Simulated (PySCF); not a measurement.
## Po: excitation energy

Po [Xe] 4f14 5d10 6s2 6p4 (3P) → Po [Xe] 4f14 5d10 6s1 6p4 6d1 (high-spin determinant), as a difference of total energies. All numbers are calculated (PySCF 2.14, scalar relativity through the core potential, in aug-cc-pVQZ-PP with one added diffuse shell each of s, p, d, f, g type with ECP60MDF (8s8p6d4f3g, 117 functions)). Correlated levels: valence: 5s2 5p6 5d10 frozen. The calculations carry no spin-orbit coupling.

| method | excitation energy (eV) |
| --- | --- |
| UHF | 16.785 |
| LDA | 18.205 |
| PBE | 17.723 |
| PBE0 | 17.752 |
| r2SCAN | 17.758 |
| B2PLYP | 17.657 |
| wB97M-V | 17.868 |
| CAM-B3LYP | 18.181 |
| MP2 (valence) | 17.095 |
| SCS-MP2 (valence) | 17.222 |

Task: How much does correlation contribute at MP2 (valence)?

Result: 17.095 − (16.785) = 0.310 eV, measured against UHF.

Spin-orbit coupling is strong in these open shells (close to jj coupling). The scalar numbers leave it out and a first-order estimate fails, so it can dominate the gap to the real levels.

The upper state lies above the first ionisation limit, where it may autoionise and the basis confines it.

The promoted electron is Rydberg-like, and one or two diffuse shells describe it only roughly, which tends to raise the upper state.

One determinant can mix LS terms or lose the atom's symmetry, so its energy needn't be that of a pure term.
